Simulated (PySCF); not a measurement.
Screening by computed properties: pick the candidate that meets the target.

All species are isolated and taken at one optimised geometry, non-relativistic unless stated; the electronic structure was computed with PySCF and density fitting.

The conformers computed, where there is a choice (atom-mapped SMILES and torsion angles):
- `[CH2:1]=[CH:2][C@H:3]([CH2:4][F:5])[C:6](=[CH2:7])[Cl:8]`: C1–C2–C3–C4 12°, C2–C3–C4–F5 168°, C2–C3–C6–C7 -123°
- `[CH2:1]=[N:2][c:3]1[cH:4][cH:5][cH:6][cH:7][c:8]1[NH2:9]`: C1–N2–C3–C4 -34°, H–N9–C8–C7 -24°, H–N9–C8–C7 -164°
- `[CH3:1][CH2:2][O:3][C:4]1=[CH:5][SiH2:6][C@H:7]1[Cl:8]`: C1–C2–O3–C4 -174°, C2–O3–C4–C5 180°

The conformers of `N#C[C@@H]1C[SiH2][SiH2][C@H]1F` and `C#C[Si@@H]1C[C@@H](F)[SiH2]N1` aren't listed.

Task: Wanted: smallest rotational constant above 1.06 GHz (GFN2-xTB) and electronic spatial extent ⟨r²⟩ about the centre of nuclear charge above 1000 bohr² (wB97X-D/def2-SVPD), at GFN2-xTB geometries. Which candidate meets both?
A. `CCOC1=C[SiH2][C@H]1Cl`
B. `c1cccc(N)c1N=C`
C. `C=C[C@H](CF)C(=C)Cl`
D. `C#Cc1cnn[nH]1`

Result: C. Computed values:
| species | smallest rotational constant | electronic spatial extent ⟨r²⟩ about the centre of nuclear charge |
| --- | --- | --- |
| CCOC1=C[SiH2][C@H]1Cl | 0.709 GHz | 1613 bohr² |
| c1cccc(N)c1N=C | 1.024 GHz | 1130 bohr² |
| C=C[C@H](CF)C(=C)Cl | 1.097 GHz | 1177 bohr² |
| C#Cc1cnn[nH]1 | 1.671 GHz | 671 bohr² |

Task: Wanted: dipole moment below 1.7 D (wB97X-D/def2-SVPD) and HOMO–LUMO gap below 10 eV (wB97X-D/def2-SVPD), at GFN2-xTB geometries. Which candidate meets both?
A. `C=C[C@H](CF)C(=C)Cl`
B. `C#Cc1cnn[nH]1`
C. `c1cccc(N)c1N=C`
D. `CCOC1=C[SiH2][C@H]1Cl`

Result: C. Computed values:
| species | dipole moment | HOMO–LUMO gap |
| --- | --- | --- |
| c1cccc(N)c1N=C | 0.51 D | 8.01 eV |
| CCOC1=C[SiH2][C@H]1Cl | 1.59 D | 10.17 eV |
| C=C[C@H](CF)C(=C)Cl | 1.78 D | 10.59 eV |
| C#Cc1cnn[nH]1 | 4.21 D | 9.68 eV |

Task: Wanted: lowest triplet excitation (Tamm–Dancoff) below 4 eV (TDA wB97X-D/def2-SVPD) and static isotropic polarisability below 90 au (wB97X-D/def2-SVPD), at GFN2-xTB geometries. Which candidate meets both?
A. `C=NC1=CC=CC=C1N`
B. `C#Cc1cnn[nH]1`
C. `[SiH2]1N[Si@H](C#C)C[C@H]1F`
D. `C=C[C@H](CF)C(=C)Cl`
E. `N#C[C@@H]1C[SiH2][SiH2][C@H]1F`

Result: B. Computed values:
```
                       species  lowest triplet excitation (Tamm–Dancoff)  static isotropic polarisability
               C=NC1=CC=CC=C1N                                   3.08 eV                         102.1 au
                 C#Cc1cnn[nH]1                                   3.86 eV                          66.4 au
           C=C[C@H](CF)C(=C)Cl                                   4.33 eV                          85.4 au
   [SiH2]1N[Si@H](C#C)C[C@H]1F                                   5.13 eV                          98.9 au
N#C[C@@H]1C[SiH2][SiH2][C@H]1F                                   5.99 eV                         100.4 au
```

Task: Wanted: lowest singlet excitation below 5.6 eV (TDDFT wB97X-D/def2-SVPD) and HOMO energy below -8 eV (wB97X-D/def2-SVPD), at GFN2-xTB geometries. Which candidate meets both?
A. `C#C[Si@H]1N[SiH2][C@H](F)C1`
B. `C=Nc1ccccc1N`
C. `C(C)OC1=C[SiH2][C@H]1Cl`
D. `C#Cc1cnn[nH]1`
E. `C=C[C@H](CF)C(=C)Cl`

Result: D. Computed values:
```csv
species,lowest singlet excitation,HOMO energy
C=Nc1ccccc1N,3.97 eV,-7.49 eV
C#Cc1cnn[nH]1,5.24 eV,-9.21 eV
C(C)OC1=C[SiH2][C@H]1Cl,5.99 eV,-8.71 eV
C#C[Si@H]1N[SiH2][C@H](F)C1,6.09 eV,-9.48 eV
C=C[C@H](CF)C(=C)Cl,6.63 eV,-9.36 eV
```

Timing: 6 timed runs behind this (TDDFT wB97X-D/def2-SVPD; inputs of 10 to 17 atoms) needed 33 s to 2.1 min of wall time each (median 96 s), on one thread of various Arm Neoverse and Intel Xeon processors (where recorded). Some hosts were shared with other jobs.
